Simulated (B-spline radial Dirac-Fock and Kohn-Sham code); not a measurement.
**Compton profile of Am⁴⁺**

System: the Am⁴⁺ ion in the configuration [Rn] 5f5.

Model: the impulse approximation on Dirac-Fock densities. Program: an atomic code on a B-spline grid. pz is in atomic units of momentum; subshell profiles are per electron, for a selection of subshells; open shells are spread over both j values by their weights.

```csv
pz,J total,J 3d3/2,J 3d5/2,J 5d3/2,J 6p3/2
0.8,8.202,0.0234,0.0242,0.134,0.299
1,7.621,0.0234,0.0242,0.133,0.231
1.2,7.046,0.0234,0.0242,0.132,0.163
1.4,6.537,0.0234,0.0242,0.131,0.105
1.6,6.115,0.0234,0.0242,0.129,0.0646
1.8,5.768,0.0234,0.0242,0.125,0.0401
2,5.473,0.0234,0.0242,0.120,0.0277
2.5,4.812,0.0233,0.0242,0.103,0.0215
3,4.163,0.0233,0.0242,0.0811,0.0203
4,3.079,0.0233,0.0242,0.0395,0.00948
5,2.451,0.0233,0.0242,0.0156,0.00315
7,1.817,0.0231,0.0239,0.00566,0.00207
10,1.139,0.0220,0.0226,0.00422,0.000632
15,0.5657,0.0174,0.0175,0.000683,0.000221
20,0.3252,0.0114,0.0110,0.000397,0.000114
30,0.1322,0.00355,0.00317,0.000226,1.61e-05
40,0.06404,0.000980,0.000811,7.04e-05,1.43e-05
60,0.02120,9.07e-05,6.49e-05,6.59e-06,4.92e-06
100,0.005119,2.49e-06,1.33e-06,< 1e-6,< 1e-6
```

Task: What is the peak value J(0), and which subshell contributes most to it?

Result: J(0) = 9.327. The 6p3/2 subshell gives the largest part, 17 %.

Mean momentum ⟨p⟩ by subshell (a.u.): 1s1/2 119, 2s1/2 42.1, 2p1/2 54.4, 2p3/2 42.9, 3s1/2 20.7, 3p1/2 24.7, 3p3/2 21.2, 3d3/2 25.5, 3d5/2 24.5, 4s1/2 11.1, 4p1/2 12.5, 4p3/2 11.1, 4d3/2 12.5, 4d5/2 12.1, 4f5/2 13.3, 4f7/2 13.1, 5s1/2 5.62, 5p1/2 6.06, 5p3/2 5.40, 5d3/2 5.50, 5d5/2 5.31, 5f5/2 4.35, 5f7/2 4.26, 6s1/2 2.46, 6p1/2 2.53, 6p3/2 2.19.

Values without a named source are computed, but for edge energies of neutral atoms, which are taken from tables.
